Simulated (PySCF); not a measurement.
Al(H)2(OEt), SMILES CC[O][AlH2] (C2H7AlO) (B3LYP/def2-SVP optimised geometry):

```
11

Al     1.213     0.942     0.000
H      2.790     0.942     0.000
H      0.341     2.266     0.000
O      0.483    -0.588    -0.002
C     -0.688    -1.354     0.001
C     -1.905    -0.615     0.545
H     -0.897    -1.702    -1.030
H     -0.510    -2.266     0.602
H     -2.140     0.274    -0.064
H     -2.790    -1.272     0.543
H     -1.732    -0.282     1.581
```

Computed with PySCF with B3LYP/def2-TZVP.

**Question.** What are the frontier orbital energies and the dipole moment?

**Answer.** HOMO-2 -8.58 eV, HOMO-1 -7.88 eV, HOMO -7.56 eV, LUMO -1.15 eV, LUMO+1 0.32 eV; dipole moment 1.07 D.

On the same geometry PySCF with PBE/def2-TZVP gives HOMO-2 -7.40 eV, HOMO-1 -6.66 eV, HOMO -6.35 eV, LUMO -1.69 eV, LUMO+1 -0.25 eV; dipole moment 1.08 D.

Meta-Löwdin charges at B3LYP/def2-TZVP: Al1 0.71, H2 -0.15, H3 -0.17, O4 -0.63, C5 0.05, C6 -0.33, H7 0.10, H8 0.10, H9 0.11, H10 0.11, H11 0.11.
